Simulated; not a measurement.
Total energies of GaMe2Br (C₂H₆BrGa) from the program at PBE-D4/def2-TZVPD, gas phase (1 Eh = 27.2114 eV = 2625.5 kJ/mol). The reference geometry is relaxed at r2SCAN-D4/def2-SVP.

| state | geometry | energy (Eh) |
| --- | --- | --- |
| charge 0 singlet | reference | -4578.14444 |
| charge -1 doublet | reference | -4578.13218 |
| free Ga atom (doublet) | – | -1924.51534 |
| free C atom (triplet) | – | -37.79605 |
| free H atom (doublet) | – | -0.49962 |
| free Br atom (doublet) | – | -2573.72119 |

Question: Work out the vertical electron affinity, to the doublet.

Answer: E(charge 0 singlet) − E(charge -1 doublet) = -4578.14444 − (-4578.13218) = -0.01226 Eh = -0.33 eV; negative, so the extra electron isn't bound.

Question: What is the binding energy per atom against free atoms?

Answer: Atoms: 1 × (-1924.51534) + 2 × (-37.79605) + 6 × (-0.49962) + 1 × (-2573.72119) = -4576.82635 Eh. Binding: -4576.82635 − (-4578.14444) = 1.31809 Eh = 35.87 eV, or 3.59 eV for each of 10 atoms (no zero-point energy, no counterpoise term).

At PBE-D4/def2-TZVPD the highest occupied level of the charge -1 doublet lies above zero (up to 1.85 eV). By energy differences it is unbound by 0.33 eV (vertical, to the charge 0 singlet, at PBE-D4/def2-TZVPD) and held by the finite basis. At PBE-D4/def2-TZVPD the gap within one spin of the charge -1 doublet nearly closes, so an electron or hole may be smeared out by delocalisation error.

Of two timed runs behind this (PBE-D4/def2-TZVPD single point; inputs of 10 atoms), the shorter took 2.2 s of wall time and the longer 11 s, on 4 threads of Arm Neoverse V2. Launch command: `dft run in.yaml --threads 4 --pin off --events-out ev --progress --plain --max-ram 3916MiB`. The hosts were shared, so the times are rough. The program was a development build.
